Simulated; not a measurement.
The numbers below are computed, except where a source is named.
All-electron atom: Bh4+ in [Rn] 5f14 6d3.

Code: a radial shooting solver on a logarithmic mesh with Libxc functionals. Model: scalar-relativistic Kohn-Sham, r2SCAN, spin-polarised, spherical densities, finite nucleus; open shells are filled with parallel spins first (spin-orbit coupling, left out, can overturn this in heavy ions); meta-GGA in the generalised Kohn-Sham scheme; Fermi nuclear charge, rms radius 5.97 fm (estimated from 0.836 A^(1/3) + 0.57 fm).

Energy parts (hartree):
part                        energy
total                  -41481.7710
kinetic                 52911.8503
electron-nucleus      -108613.3732
Hartree                 14843.5221
exchange-correlation     -623.7702

Orbitals (lengths in bohr, moments of r in powers of bohr; <r^-3> diverges for s and p1/2):
| orbital | occ. | eigenvalue (hartree) | <r^-3> |
|---|---|---|---|
| 1s up | 1 | -6250.299 | - |
| 1s down | 1 | -6250.300 | - |
| 2s up | 1 | -1247.138 | - |
| 2s down | 1 | -1247.132 | - |
| 2p up | 3 | -966.7800 | 93310 |
| 2p down | 3 | -966.7753 | 93310 |
| 3s up | 1 | -331.5243 | - |
| 3s down | 1 | -331.5240 | - |
| 3p up | 3 | -255.9842 | 24110 |
| 3p down | 3 | -255.9837 | 24110 |
| 3d up | 5 | -205.3913 | 2256 |
| 3d down | 5 | -205.3886 | 2256 |
| 4s up | 1 | -93.45942 | - |
| 4s down | 1 | -93.45644 | - |
| 4p up | 3 | -68.91096 | 6860 |
| 4p down | 3 | -68.90902 | 6859 |
| 4d up | 5 | -49.54440 | 601.7 |
| 4d down | 5 | -49.54149 | 601.7 |
| 4f up | 7 | -30.90433 | 140.3 |
| 4f down | 7 | -30.90126 | 140.3 |
| 5s up | 1 | -24.11982 | - |
| 5s down | 1 | -24.10972 | - |
| 5p up | 3 | -16.13325 | 1854 |
| 5p down | 3 | -16.12552 | 1852 |
| 5d up | 5 | -9.24208 | 141.4 |
| 5d down | 5 | -9.23621 | 141.3 |
| 5f up | 7 | -2.90155 | 21.59 |
| 5f down | 7 | -2.88441 | 21.81 |
| 6s up | 1 | -5.19543 | - |
| 6s down | 1 | -5.16200 | - |
| 6p up | 3 | -3.19683 | 325.5 |
| 6p down | 3 | -3.11657 | 340.0 |
| 6d up | 3 | -1.59475 | 15.49 |
| 6d down | 0 | -1.46737 | 16.24 |
| 7s up | 0 | -1.52392 | - |
| 7s down | 0 | -1.39251 | - |
| 7p up | 0 | -1.05415 | 63.95 |

The highest occupied level is 6d up at -43.395 eV. The density falls to 0.001 e/bohr^3 at r = 3.38 bohr.

Cost: the run behind this took 0.42 s of wall time on one thread (processor not recorded).
